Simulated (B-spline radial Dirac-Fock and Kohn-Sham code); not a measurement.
# What relativity does to the binding energies of Pu⁷⁺

System: Pu⁷⁺, configuration [Xe] 4f14 5d10 5f3 6s2 6p4.

Both columns are ΔSCF binding energies of the configuration average from a radial B-spline solver: non-relativistic Hartree-Fock with a point nucleus, and Dirac-Fock with a finite nucleus and the Coulomb interaction alone, averaged over the two j levels with weights 2j+1.

```
shell  Hartree-Fock (eV)  Dirac-Fock (eV)  shift (eV)  shift (%)
   1s           105758.1         122679.1   +16920.99     +16.00
   2s            18642.3          23328.8    +4686.51     +25.14
   2p            18026.2          19642.6    +1616.46      +8.97
   3s             4860.9           6069.4    +1208.53     +24.86
   3p             4559.0           5022.3     +463.32     +10.16
   3d             4000.9           3968.9      -32.05      -0.80
   4s             1346.7           1676.6     +329.93     +24.50
   4p             1205.1           1325.2     +120.11      +9.97
   4d              942.9            929.3      -13.59      -1.44
   4f              577.4            534.7      -42.70      -7.39
   5s              380.3            460.8      +80.51     +21.17
   5d              218.1            211.0       -7.13      -3.27
   5f              104.3            95.35       -8.99      -8.62
   6s              123.2            141.8      +18.52     +15.02
   6p              104.1            108.9       +4.82      +4.63
```

Relativity binds 1s, 2s, 2p, 3s, 3p, 4s, 4p, 5s, 6s, 6p more strongly, among those listed most of all 2s in relative terms, and 3d, 4d, 4f, 5d, 5f more weakly, because the contracted s and p shells screen the nucleus better.

Values without a named source are computed, but for edge energies of neutral atoms, which are taken from tables.
